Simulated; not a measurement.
`C[NH][InH][F]` + `FBS` → `[F][InH][F]` + `CNBS`  (redistribution)

Calculated with an electronic-structure code (gas phase, PBE0-D4/def2-TZVP geometries, no zero-point term in ΔE). CBS: MP2 limit from def2 TZ/QZ plus the TZ coupled-cluster correction, frozen cores. This one scheme is used for every species. Functionals use def2-TZVPP. HSE06 is defined as in plane-wave codes. def2 core potentials past Kr. For In outer-core shells are correlated without core-valence functions, which leaves a few kJ/mol of doubt a bond. Each species was taken in one conformer, which may not be the lowest.

| level | ΔE (eV) |
| --- | --- |
| HSE06-D4 | -0.45 |
| revPBE | -0.48 |

**Question.** What does CCSD(T)/CBS give? (An estimate is asked.)

**Answer.** The program gave: -0.38 eV. The listed levels differ from it by -0.07, -0.10 eV.

**Question.** What do rigid-rotor, harmonic-oscillator terms from PBE0-D4/def2-TZVP frequencies (298.15 K, 1 bar) make of the CCSD(T)/CBS value? (Best estimate.)

**Answer.** The program gave: ΔZPE = +0.03 eV, ΔH = -0.36 eV, ΔS = -12 J/(mol·K), ΔG = -0.32 eV.

Largest T1 diagnostic among the species: 0.017.

In def2-TZVPP, CCSD(T) changes the Hartree–Fock value by +0.08 eV (the triples alone add +0.00 eV) and MP2 changes it by +0.09 eV. Leaving LDA and LC-ωPBE aside and taking each functional with its dispersion term where it has one, the values, not all of them listed here, spread over 0.09 eV, from revPBE-D4 to B2PLYP. LDA lies +0.08 eV from PBE without D4.

CCSD(T)/CBS has its own doubt, a few kJ/mol and more with outer-core shells, so smaller differences from it don't rank the levels.

Wall-clock times of runs on species here (4 to 10 atoms): revPBE-D4/def2-TZVPP single point (4 runs), 0.55 to 2.7 s each; PBE0-D4/def2-TZVPP single point (4 runs), 0.65 to 3.6 s each; PBE0-D4/def2-TZVP relaxation (4 runs), 3.8 to 25 s each; PBE0-D4/def2-TZVP vibrational analysis (4 runs), 15 s to 2.4 min each. They ran on 2 to 4 threads of Arm Neoverse V1 (where recorded). Some hosts were shared, so the times are rough. The program was a development build.
